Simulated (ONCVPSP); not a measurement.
# Reading a pseudo-wave (radon)

Columns: radius, all-electron u(r) and pseudo u(r) of the 5d shell (level -46.27 eV) of radon in the configuration [Kr] 4d10 4f14 5s2 5p6 5d10 6s2 6p6; PBE, scalar-relativistic, ONCV scheme, ONCVPSP 4.0.1.

```tsv
r (bohr)	all-electron	pseudo
0.082	0.3924	0.0035
0.165	0.0480	0.0274
0.248	-0.4785	0.0872
0.330	-0.5673	0.1882
0.413	-0.3097	0.3293
0.495	0.0735	0.4947
0.578	0.4486	0.6699
0.660	0.7424	0.8307
0.742	0.9436	0.9620
0.825	1.0600	1.0527
0.908	1.1056	1.0966
0.990	1.0986	1.0956
1.072	1.0565	1.0588
1.155	0.9913	0.9953
1.238	0.9135	0.9166
1.320	0.8314	0.8329
1.402	0.7489	0.7492
1.485	0.6682	0.6681
1.568	0.5924	0.5923
1.650	0.5232	0.5230
1.733	0.4594	0.4593
1.815	0.4026	0.4025
1.898	0.3513	0.3512
1.980	0.3062	0.3062
2.062	0.2664	0.2664
2.145	0.2310	0.2309
```

Q: How many radial nodes do the two functions have?

A: The all-electron 5d function has n − l − 1 = 2; the pseudo-wave has 0, since the states of the same l below it are removed with the core.

Q: At about which radius was the pseudo-wave matched?

A: 1.60 bohr. The columns agree to 0.0005 from 1.40 bohr on; several derivatives are matched, so the curves merge somewhat inside the radius.

Q: Is the pseudo-wave norm-conserving?

A: Yes: the ONCV scheme keeps the norm inside the radius equal to the all-electron one, which fixes the energy derivative of the logarithmic derivative at the level.

Time and hardware: the ONCVPSP run behind this took 3.6 s (wall time) on one thread (processor not recorded).
